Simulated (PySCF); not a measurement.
**[C4HClF3N]+: g tensor and hyperfine couplings**

Species: C4HClF3N (charge +1 and doublet state).
Geometry (GFN2-xTB, Å), atoms numbered from 1 in this order:
```
atom  x, y, z in Å
N1     3.1410   -0.9667    0.8337
C2     2.2003   -0.4578    0.4471
C3     1.0223    0.1483   -0.1108
Cl4    1.3439    1.5019   -1.0845
C5    -0.1695   -0.3826    0.2158
C6    -1.5167    0.2440   -0.1707
F7    -2.3742    0.1738    0.8234
F8    -1.3921    1.5097   -0.5509
F9    -1.9807   -0.4582   -1.2045
H10   -0.2655   -1.3078    0.7789
```

The hyperfine couplings belong to this conformer and change with its torsions.

Identity: `N#C[C+](Cl)[CH]C(F)(F)F` [radical] (charge +1).

Method: UKS B3LYP, pcH-1 on C Cl F H N, non-relativistic, mean-field spin-orbit, GIAO (PySCF). Isolated species at its GFN2-xTB geometry (one conformer only). Couplings are sensitive to structure, and on GFN2-xTB geometries they can be far from those on DFT ones, by a factor of two or more for some ions and for spin on atoms past the first row. No stability test was run, so a lower SCF solution isn't excluded.

```json
{
 "g1, g2, g3": "2.00261, 2.01422, 2.03161",
 "g_iso": "2.01615",
 "Form of g": "rhombic: the two nearest values differ by 40 % of g3 − g1",
 "⟨S²⟩": "0.7570 (exact 0.7500)",
 "HOMO–LUMO gap, α and β orbitals": "5.94, 2.66 eV",
 "Total energy": "-967.08354 Eh"
}
```

Isotropic coupling and dipolar principal values T1 to T3, in mT (MHz turned into mT with g_iso):

```
atom  isotope  a_iso  of which spin–orbit     T1     T2    T3  Mulliken spin population
  N1      14N   0.11                 0.00  -0.30  -0.26  0.56                      0.18
  C2      13C  -0.43                 0.01  -0.16  -0.03  0.19                     -0.03
  C3      13C  -0.36                 0.02  -0.54  -0.36  0.90                      0.09
 Cl4     35Cl   0.44                 0.14  -1.71  -1.69  3.40                      0.26
  C5      13C   1.37                -0.02  -1.56  -1.53  3.09                      0.52
  C6      13C  -0.61                 0.00  -0.03  -0.02  0.05                     -0.03
  F7      19F   0.02                 0.01  -0.58  -0.47  1.05                      0.01
  F8      19F  -0.20                 0.03  -0.18  -0.12  0.31                      0.00
  F9      19F   1.41                 0.05  -2.75  -2.70  5.44                      0.03
 H10       1H  -1.26                 0.00  -0.68  -0.15  0.83                     -0.02
```

The largest Mulliken spin populations are on C5 (+0.52), Cl4 (+0.26), N1 (+0.18) and C3 (+0.09). Three atoms exceed +0.15. The angles at C5 add up to 360.0°, so it is planar.

C5, the radical centre as drawn in `N#C[C+](Cl)[CH]C(F)(F)F`, holds a spin population of +0.52 out of 1.

Axes: g2 points within 10° of the C5–C6 bond and g3 points within 12° of the C3–Cl4 bond.

Under fast tumbling the dipolar parts average out, and these isotropic splittings remain: 1 × 1H (H10, I = 1/2, 2 lines) with 1.26 mT, 1 × 35Cl (Cl4, I = 3/2, 4 lines) with 0.44 mT, 3 × 19F (F7/F8/F9, I = 1/2, 4 lines) with 0.41 mT and 1 × 14N (N1, I = 1, 3 lines) with 0.11 mT.

Class means assume fast exchange of nuclei equivalent by connectivity; if that motion is slow, each nucleus keeps its own coupling. The three 19F nuclei of mean +11.6 MHz run from -5.6 to 39.8 MHz in the frozen geometry.

Main isotope only: 35Cl (natural samples also hold 24 % 37Cl, magnetic too, which adds its own pattern).

The 13C coupling of C5 (38.6 MHz) shows only in satellite lines or after enrichment, since that isotope makes up about 1.07 % of natural carbon.

The PySCF run behind this (10 atoms in its input) took 64 s of wall time on one thread of Arm Neoverse V2, with a peak memory of 0.95 GiB. The host was shared with other jobs, which can slow a run.
